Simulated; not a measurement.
The aim was a calculation of CBr₄, charge -1, doublet, at the geometry of the source list (a state made from the parent by changing its charge; the spin is typed, not shown lowest) (a gas-phase anion, which may not be bound at this level) with B3LYP/STO-3G.

The input:
Input:
```yaml
crystal:
  periodic: [false, false, false]
  atoms:
    - {symbol: Br, position_ang: [1.88530000, -0.43270000, -0.15840000]}
    - {symbol: C, position_ang: [-0.00000000, -0.00000000, -0.00000000]}
    - {symbol: Br, position_ang: [-0.26770000, 1.88070000, -0.39740000]}
    - {symbol: Br, position_ang: [-0.59920000, -0.37070000, 1.80840000]}
    - {symbol: Br, position_ang: [-1.01850000, -1.07720000, -1.25260000]}
basis:
  gaussian:
    orbitals: STO-3G
hamiltonian:
  xc: b3lyp
total_charge: -1.5
magnetization: {spin_polarized: true, initial_magnetization: 1}
```

What the program printed (banner, timings and long lists left out):

```
Error: invalid value for `total_charge`: a molecule in open space takes a whole number
```

Q: Why isn't this the intended calculation, and what should change?

A: The charge isn't a whole number. The program stops before any SCF cycle: `Error: invalid value for 'total_charge': a molecule in open space takes a whole number`. Mend: a whole number.
```diff
   xc: b3lyp
-total_charge: -1.5
+total_charge: -1
 magnetization: {spin_polarized: true, initial_magnetization: 1}
```
The mended run converges to -10221.44857 Eh.
